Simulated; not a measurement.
Reactions of CH$_{8}$AlClSi$_{2}$ (`C[SiH2][SiH]([AlH2])Cl`).

Computed with an electronic-structure code on PBE0-D4/def2-TZVP structures; ΔE is electronic, products minus reactants. CBS: MP2 limit from def2 TZ/QZ plus the TZ coupled-cluster correction, frozen cores. This one scheme is used for every species. For Ga outer-core shells are correlated without core-valence functions, which leaves a few kJ/mol of doubt a bond. Scalar relativity is left out up to krypton. One conformer a species, not always the lowest. Close contacts that the SMILES don't draw, and that count in the energies: S···Al 2.52 Å in `[AlH2][SiH2]CS[SiH3]`; Cl···B 2.39 Å in `CBC(F)Cl`.

(1) Order these by ΔE at CCSD(T)/CBS, lowest first. (Best estimate.)
A. `C[SiH2][SiH]([AlH2])Cl` + `FBF` → `C[SiH2]B(F)F` + `[AlH2][SiH2]Cl`
B. `C[SiH2][SiH]([AlH2])Cl` + `[BH2][GaH][SiH3]` → `[BH2][GaH][SiH2]C` + `[AlH2][SiH]([SiH3])Cl`
C. `C[SiH2][SiH]([AlH2])Cl` + `CBC(F)Cl` → `C[SiH2][SiH](Cl)Cl` + `CB[CH](F)[AlH2]`
D. `C[SiH2][SiH]([AlH2])Cl` + `BCC(O)=S` → `[AlH2][SiH]([SiH3])Cl` + `CBCC(O)=S`
E. `C[SiH2][SiH]([AlH2])Cl` + acetonitrile → `C[SiH2]C#N` + `C[SiH]([AlH2])Cl`
F. `C[SiH2][SiH]([AlH2])Cl` + `S[SiH2]Cl` → `C[SiH2]S[SiH2]Cl` + `[AlH2][SiH2]Cl`
G. `C[SiH2][SiH]([AlH2])Cl` + `COB(O)OC` → trimethyl borate + `[AlH2][SiH]([SiH3])Cl`
H. `C[SiH2][SiH]([AlH2])Cl` + `[SiH3]SC[SiH2]Cl` → `[AlH2][SiH2]CS[SiH3]` + `C[SiH2][SiH](Cl)Cl`

Largest T1 diagnostic: 0.016, for `BCC(O)=S`.

Answers

(1) C (-148.0 kJ/mol), F (-59.5 kJ/mol), E (-49.1 kJ/mol), H (-38.8 kJ/mol), D (-16.4 kJ/mol), B (+3.4 kJ/mol), A (+33.3 kJ/mol), G (+94.1 kJ/mol).

Wall times of runs on species here (4 to 16 atoms): PBE0-D4/def2-TZVP relaxation (21 runs), 2.1 s to 3.1 min each on 2 to 4 threads, plus one NVIDIA H100 GPU for one of the runs; PBE0-D4/def2-TZVP vibrational analysis (12 runs), 12 s to 4.3 min each on 2 to 4 threads, plus one NVIDIA H100 GPU for one of the runs. They ran on various AMD EPYC, Arm Neoverse and Intel Xeon processors (where recorded). Some hosts and some GPUs were shared, and the program was a development build.
